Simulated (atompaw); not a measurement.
indium (In): PAW (atompaw) pseudisation with LDA (PW92), scalar-relativistic reference atom.

| Property | Result |
| --- | --- |
| Element | indium (In) |
| Generator | atompaw 4.2.0.5 |
| Type | PAW |
| Functional | LDA (PW92) |
| Relativity | scalar-relativistic |
| Frozen core | [Kr] |
| Valence charge | 13 |
| Reference configuration | 4d10 5s2 5p1 |
| Partial waves | 5s (bound): rc 1.80 bohr; 5s channel at -0.3 Ry: rc 3.00 bohr; 5p (bound): rc 3.00 bohr; 5p channel at 3.5 Ry: rc 3.00 bohr; 4d (bound): rc 1.55 bohr; 4d channel at -0.9 Ry: rc 1.55 bohr |
| Local potential | vpsmatchnc scheme with l = 3 at 0 Ry, radius 2.65 bohr |
| Core correction | smooth core density matched at 1.90 bohr |
| Augmentation charge | sinc compensation charge, radius 2.35 bohr; PAW radius 3.00 bohr; waves and projectors: custom rrkj gramschmidtortho |

All-electron outer shells of the reference configuration (LDA (PW92), scalar-relativistic, ld1.x):

```csv
shell,level (eV),outermost node (bohr),outermost maximum (bohr)
4s,-119.47,0.41,0.77
4p,-78.05,0.42,0.82
4d,-18.72,0.40,0.94
5s,-8.48,1.02,2.13
5p,-2.70,1.14,2.85
```

Does the generator finish with these settings?

No. atompaw 4.2.0.5 stopped with "atompaw: The overlap operator has at least one negative eigenvalue!": the overlap operator built from these waves and projectors is not positive definite.

The atompaw run behind this lasted 4.9 s of wall time on one thread (processor not recorded).
